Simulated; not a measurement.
Reactions of C₃H₉NS (`CNCSC`).

Computed with an electronic-structure code on PBE0-D4/def2-TZVP structures; ΔE is electronic, products minus reactants. CCSD(T)/CBS is the MP2 limit (def2-TZVPP, def2-QZVPP) plus CCSD(T) − MP2 in def2-TZVPP, frozen cores. This one scheme is used for every species, atoms too. Functionals use def2-TZVPP. Open shells (•) are unrestricted, without spin–orbit coupling. Spin–orbit coupling would lower the free atoms: a little for C, S. For Ge, Se, Ti outer-core shells are correlated without core-valence functions, so the limit isn't a true one: a few kJ/mol of doubt a bond, and 10 to 20 or more in all where bonds break to atoms. Scalar relativity is left out up to krypton. Each species was taken in one conformer, which may not be the lowest.

```csv
reaction,ωB97M-V (eV),ωB97X-V (eV),CCSD(T)/CBS(def2) (eV)
`CNCSC` + `[SiH3]S` → `CNCS[SiH3]` + CH₃SH,0.05,0.05,0.04
`CNCSC` + `C#C[SiH](O)F` → `C#C[SiH](F)OC` + `CNCS`,0.57,0.54,0.60
`CNCSC` → `[CH2]SC`• + `C[NH]`•,3.48,3.45,3.55
`CNCSC` + H₂ → `CSC` + CH₃NH₂,-0.80,-0.79,-0.79
`CNCSC` + `[OH][Ti]([F])([Cl])[SeH]` → `C[O][Ti]([F])([Cl])[SeH]` + `CSCN`,0.01,-0.01,-0.01
`CNCSC` → 3 C• + 9 H• + N• + S•,53.29,53.25,53.02
`CNCSC` → `[CH2]` (triplet) + `CSCN`,4.19,4.29,4.17
`CNCSC` + H₂S → `CSCS` + CH₃NH₂,-0.09,-0.07,-0.10
`CNCSC` + `[NH2][GeH]([F])[Cl]` → `C[NH][GeH]([F])[Cl]` + `CNCS`,0.46,0.44,0.46
`CNCSC` → `[CH2]` (triplet) + `CNCS`,4.56,4.65,4.54
```

Largest T1 diagnostic: 0.023, for `[OH][Ti]([F])([Cl])[SeH]`.

Wall times of runs on species here: PBE0-D4/def2-TZVP vibrational analysis (16 runs), 0.15 s to 4.4 min each. They ran on 2 to 4 threads of various AMD EPYC, Arm Neoverse and Intel Xeon processors (where recorded), plus one NVIDIA H100 GPU for one of the runs. Some shared hosts and GPUs; development build.
